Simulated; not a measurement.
## Relative stability

Two relaxed structures of CHBOS, singlet (PBE0-D4/def2-TZVP; forces vanish, vibrations not checked).

A:

S1  (-2.155, -0.655, 0.162)
C2  (-0.652, -0.177, 0.045)
B3  (0.678, 0.460, -0.097)
O4  (0.586, -0.876, 0.146)
H5  (1.543, 1.248, -0.256)
(Å)

B:

| atom | x (Å) | y (Å) | z (Å) |
| --- | --- | --- | --- |
| S1 | -2.5157 | -1.1088 | 0.0406 |
| C2 | -1.0731 | -0.4977 | 0.1288 |
| B3 | 0.1931 | 0.0530 | 0.1099 |
| O4 | 1.4018 | 0.5514 | 0.2749 |
| H5 | 1.8394 | 0.8614 | -0.5257 |

Program: an electronic-structure code. Basis: def2-TZVPP. Cores are frozen in the correlated methods. B3LYP uses VWN-RPA correlation.

Which structure is lower at CCSD(T), and by how much? (Judge from chemistry; the value comes from the calculation.)

By the calculation: A, by 12.64 kcal/mol (electronic energy, against the other). By their contacts, A is CHBOS ([S][C]1[BH][O]1) and B is CHBOS ([OH][B][C][S]).

All methods give the same order:

| method | E(B) − E(A) (kcal/mol) |
| --- | --- |
| PBE-D4 | 14.12 |
| r2SCAN-D4 | 14.97 |
| PBE0-D4 | 14.10 |
| B3LYP-D4 | 10.73 |
| wB97M-V | 13.67 |
| HF | 10.02 |
| MP2 | 15.94 |
| CCSD | 11.73 |
| CCSD(T) | 12.64 |

The T1 diagnostic stays at or below 0.020. The restricted Hartree–Fock reference is unstable towards an unrestricted one at one or more of these structures.

Labels in which every atom is bracketed show which atoms are joined, not bond orders.

For scale, one of the runs: CCSD(T)/def2-TZVPP, 149 basis functions, launched by `dft run in.yaml --threads 2 --pin off --events-out ev --progress --plain --max-ram 4352MiB`. The run took 59 s on 2 CPU threads of an Arm Neoverse V1 (shared host), with 0.96 GiB of host memory at its peak.
